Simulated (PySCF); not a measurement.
B(H)2(F)(SH2) (BFH4S), SMILES BF.S (of its parts, which are bonded in the computed structure), neutral, multiplicity 1. Geometry optimised at B3LYP-D3(BJ)/def2-TZVP.

Level of theory: B3LYP-D3(BJ)/def2-TZVP (PySCF 2.14.0).

Harmonic wavenumbers (cm⁻¹): 82, 114, 200, 305, 404, 686, 1003, 1050, 1118, 1214, 1293, 2555, 2637, 2679, 2692. Rotational constants (GHz): 26.59, 3.840, 3.549; symmetry number 1.

Work out the zero-point energy and the ideal-gas rigid-rotor harmonic-oscillator thermochemistry at 298.15 K and 1 atm.

ZPE = ½ Σ hcν = ½ × 18032 cm⁻¹ = 107.85 kJ/mol. H − E(el) = 125.63 kJ/mol. Entropy in J/(mol K): translation 160.98, rotation 101.66, vibration 50.74, total 313.39. G − E(el) = 32.19 kJ/mol. Cp = 79.43 J/(mol K). Modes under 150 cm⁻¹ make the vibrational entropy uncertain.
